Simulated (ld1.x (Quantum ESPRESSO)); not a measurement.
# Before and after: TM semilocal potential for Po (Z = 84)

```json
{"Element": "polonium (Po)", "Generator": "ld1.x (Quantum ESPRESSO) 7.5", "Type": "norm-conserving Troullier–Martins (semilocal form)", "Functional": "PBE", "Relativity": "scalar-relativistic", "Frozen core": "[Xe] 4f14", "Valence charge": "16", "Reference configuration": "5d10 6s2 6p4", "Partial waves": "6p (bound): rc 2.05 bohr; 5d (bound): rc 1.40 bohr; 6s (bound): rc 1.35 bohr", "Local potential": "the s channel", "Core correction": "Bessel-smoothed model core, default radius (core density twice the valence density)"}
```

All-electron outer shells of the reference configuration (PBE, scalar-relativistic, ld1.x):

```tsv
shell	level (eV)	outermost node (bohr)	outermost maximum (bohr)
5s	-171.91	0.43	0.76
5p	-106.19	0.47	0.83
5d	-33.23	0.50	0.99
6s	-16.91	0.96	1.79
6p	-5.62	1.11	2.30
```

Change: all radii but the core radius scaled by about 1.27 (s 1.72, p 2.60, d 1.78 bohr).

Cutoffs: the cutoffs (Ry, on a coarse ladder) from which the occupation-weighted sum of valence levels, in a spherical-Bessel basis at the reference potential, stays within 10 and 1 mRy of its value at 400 Ry; they do not see the model core or the augmentation charge, which bear on the density cutoff. Errors are all-electron minus pseudo energies relative to the spin-unpolarised reference configuration.

How do hardness, ghosts and transferability respond?

The potential gets softer (120 Ry and 200 Ry → 60 Ry and 100 Ry); of the 7 tests that both files solve, the error grows in 2 and shrinks in 1 by more than 15 % and 0.3 meV (median size 7.3 → 7.1 meV); neither file shows a bound ghost. A larger radius leaves more room for a smooth pseudo-wave, so fewer plane waves are needed. A semilocal file is local in each channel, so a ghost entry of none says nothing of the separable form that plane-wave codes build from it.

| quantity | base | changed |
| --- | --- | --- |
| cutoff, loose | 120 Ry | 60 Ry |
| cutoff, tight | 200 Ry | 100 Ry |
| loose cutoff by channel (10 mRy a level) | p 10 Ry, d 50 Ry, s 100 Ry | p 10 Ry, d 50 Ry, s 25 Ry |
| bound ghosts | none | none |
| error for 5d10 6s2 6p3, meV [ΔE 9.21 eV] | -3.0 | -2.7 |
| error for 5d10 6s2 6p2, meV [ΔE 26.20 eV] | -7.3 | -7.1 |
| error for 5d10 6s2 6p1, meV [ΔE 51.71 eV] | -17 | -22 |
| error for 5d10 6s2 6p3.5, meV [ΔE 3.69 eV] | -1.4 | -1.3 |
| error for 5d10 6s0 6p6, meV [ΔE 23.23 eV] | -113 | -15 |
| error for 5d10 6s2 6p4.3, meV [ΔE -1.38 eV] | +0.7 | +0.8 |
| error for 5d9 6s2 6p5, meV [ΔE 29.35 eV] | -33 | -179 |

Run times: two timed runs behind this took 1.7 s of wall time each, on one thread (processor not recorded).
